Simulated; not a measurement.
Results of a calculation; reference values are marked as such.
Coulomb parameter of the 6d shell of the hassium ion Hs3+ in the model configuration [Rn] 5f14 6d3 7s1 7p1, as a second difference U = [E(n + 0.5) + E(n - 0.5) - 2 E(n)] / (0.5)^2 with all orbitals relaxed. "Bare": the charge of the atom changes with n. "Screened": the 7p shell takes up the change at fixed total charge, which measures U(6d,6d) + U(7p,7p) - 2 U(6d,7p). Code: a radial shooting solver on a logarithmic mesh with Libxc functionals. Model: Dirac Kohn-Sham, PBEsol, spin-unpolarised, spherical densities, finite nucleus; open shells are shared between the two j in proportion to 2j + 1; Fermi nuclear charge, rms radius 5.97 fm (estimated from 0.836 A^(1/3) + 0.57 fm).

| case | configuration | E - E(n) (eV) |
|---|---|---|
| start | [Rn] 5f14 6d3 7s1 7p1 | 0.000 |
| bare +0.5 | [Rn] 5f14 6d3.5 7s1 7p1 | -17.086 |
| bare -0.5 | [Rn] 5f14 6d2.5 7s1 7p1 | 19.963 |
| screened +0.5 | [Rn] 5f14 6d3.5 7s1 7p0.5 | -6.286 |
| screened -0.5 | [Rn] 5f14 6d2.5 7s1 7p1.5 | 6.621 |

U(bare) = 11.510 eV, U(screened by 7p) = 1.342 eV, against the Slater integral F0(6d,6d) = 13.561 eV with frozen orbitals.

Cost: 5 timed runs behind this took 0.18 to 0.19 s of wall time each (median 0.18 s), on one thread (processor not recorded).
